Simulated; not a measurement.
Species: the einsteinium ion Es+. Configuration: [Rn] 5f11 7s1.

Calculated with a radial shooting solver on a logarithmic mesh with Libxc functionals: scalar-relativistic Kohn-Sham, LDA (Slater exchange, Perdew-Wang correlation), spin-polarised, spherical densities, finite nucleus; open shells are filled with parallel spins first (spin-orbit coupling, left out, can overturn this in heavy ions); Fermi nuclear charge, rms radius 5.85 fm (estimated from 0.836 A^(1/3) + 0.57 fm).

Energy parts (hartree):
part                       energy
total                 -33778.0908
kinetic                41031.7078
electron-nucleus      -86712.4154
Hartree                12426.5068
exchange-correlation    -523.8901

Orbitals (lengths in bohr, moments of r in powers of bohr; r(max) is where P^2 peaks):
| orbital | occ. | eigenvalue (hartree) | r(max) |
|---|---|---|---|
| 1s up | 1 | -5104.255 | 0.007072 |
| 1s down | 1 | -5104.255 | 0.007072 |
| 2s up | 1 | -982.5516 | 0.04300 |
| 2s down | 1 | -982.5505 | 0.04300 |
| 2p up | 3 | -793.9739 | 0.03757 |
| 2p down | 3 | -793.9728 | 0.03757 |
| 3s up | 1 | -253.9450 | 0.1224 |
| 3s down | 1 | -253.9306 | 0.1224 |
| 3p up | 3 | -202.4698 | 0.1270 |
| 3p down | 3 | -202.4546 | 0.1270 |
| 3d up | 5 | -162.6402 | 0.1041 |
| 3d down | 5 | -162.6278 | 0.1041 |
| 4s up | 1 | -67.49941 | 0.2714 |
| 4s down | 1 | -67.48862 | 0.2714 |
| 4p up | 3 | -50.73016 | 0.2937 |
| 4p down | 3 | -50.72008 | 0.2937 |
| 4d up | 5 | -35.57397 | 0.2962 |
| 4d down | 5 | -35.56286 | 0.2962 |
| 4f up | 7 | -20.13722 | 0.2533 |
| 4f down | 7 | -20.12195 | 0.2534 |
| 5s up | 1 | -15.64967 | 0.5529 |
| 5s down | 1 | -15.60482 | 0.5526 |
| 5p up | 3 | -10.27288 | 0.6187 |
| 5p down | 3 | -10.21782 | 0.6183 |
| 5d up | 5 | -5.10945 | 0.6909 |
| 5d down | 5 | -5.04691 | 0.6902 |
| 5f up | 7 | -0.44873 | 0.8481 |
| 5f down | 4 | -0.38877 | 0.8480 |
| 6s up | 1 | -2.41400 | 1.161 |
| 6s down | 1 | -2.35875 | 1.163 |
| 6p up | 3 | -1.17890 | 1.417 |
| 6p down | 3 | -1.13618 | 1.422 |
| 6d up | 0 | -0.25666 | 2.243 |
| 6d down | 0 | -0.22477 | 2.248 |
| 6f up | 0 | -0.03794 | 10.02 |
| 6f down | 0 | -0.03615 | 11.35 |
| 7s up | 1 | -0.37106 | 3.035 |
| 7s down | 0 | -0.33838 | 3.047 |
| 7p up | 0 | -0.20172 | 4.187 |
| 7p down | 0 | -0.17860 | 4.357 |

The highest occupied level is 7s up at -10.097 eV. The electron density at the nucleus is 1.25e+07 e/bohr^3 (large components only). The spin density at the nucleus is 300.9 e/bohr^3 (1s 0.9, 2s -2.4, 3s -10.9, 4s 7.8, 5s -38.9, 6s 31.6, 7s 312.9). For comparison, the ionisation energy in NIST's Atomic Spectra Database is 12.2 eV (semi-empirical). In exact Kohn-Sham theory the highest level is minus the ionisation energy, but local and semilocal functionals leave it too shallow, through self-interaction and a potential that decays too fast; potentials with the right tail come closer. Summed over all electrons, <r^2> = 67.59 bohr^2, which gives a Langevin (diamagnetic) susceptibility term of -53.5 x 10^-6 cm^3/mol. Spin moment in Bohr magnetons: 4.

Cost: the run behind this took 0.5 s of wall time on one thread (processor not recorded).
